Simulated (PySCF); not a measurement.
B3LYP has the VWN-RPA correlation part, as in Gaussian. 

```xyz
28

O      1.1345     1.9602     1.1690
C      1.5640     0.9708     0.6103
C      0.6757    -0.0563    -0.0112
C     -0.6757     0.0560     0.0116
S     -1.5603     1.3710     0.7441
C     -3.0974     0.6317     0.2686
C     -4.3580     1.1603     0.5347
C     -5.4775     0.4556     0.0922
C     -5.3527    -0.7537    -0.6031
C     -4.0910    -1.2762    -0.8657
C     -2.9668    -0.5774    -0.4264
C     -1.5640    -0.9710    -0.6100
O     -1.1345    -1.9605    -1.1685
S      1.5603    -1.3712    -0.7439
C      3.0974    -0.6317    -0.2685
C      4.3580    -1.1602    -0.5349
C      5.4775    -0.4554    -0.0925
C      5.3527     0.7538     0.6028
C      4.0910     1.2762     0.8656
C      2.9668     0.5773     0.4265
H     -4.4702     2.1023     1.0758
H     -6.4727     0.8592     0.2944
H     -6.2475    -1.2828    -0.9370
H     -3.9540    -2.2164    -1.4049
H      4.4702    -2.1022    -1.0760
H      6.4727    -0.8590    -0.2948
H      6.2475     1.2830     0.9367
H      3.9540     2.2164     1.4050
```

Charge 0, multiplicity 1.

Task: Give the Mulliken and meta-Löwdin atomic charges from B3LYP-D3(BJ)/def2-SVP // PBE0-D3(BJ)/def2-SVP (PySCF 2.14.0).

Result: 
| atom | Mulliken (e) | meta-Löwdin (e) |
|---|---|---|
| O1 | -0.18 | -0.40 |
| C2 | 0.14 | 0.33 |
| C3 | -0.14 | -0.11 |
| C4 | -0.14 | -0.11 |
| S5 | 0.17 | 0.23 |
| C6 | -0.02 | -0.06 |
| C7 | -0.02 | -0.11 |
| C8 | 0.04 | -0.07 |
| C9 | 0.03 | -0.11 |
| C10 | -0.01 | -0.07 |
| C11 | 0.02 | -0.06 |
| C12 | 0.14 | 0.33 |
| O13 | -0.18 | -0.40 |
| S14 | 0.17 | 0.23 |
| C15 | -0.02 | -0.06 |
| C16 | -0.02 | -0.11 |
| C17 | 0.04 | -0.07 |
| C18 | 0.03 | -0.11 |
| C19 | -0.01 | -0.07 |
| C20 | 0.02 | -0.06 |
| H21 | -0.02 | 0.11 |
| H22 | 0.00 | 0.11 |
| H23 | -0.01 | 0.11 |
| H24 | 0.00 | 0.12 |
| H25 | -0.02 | 0.11 |
| H26 | 0.00 | 0.11 |
| H27 | -0.01 | 0.11 |
| H28 | 0.00 | 0.12 |
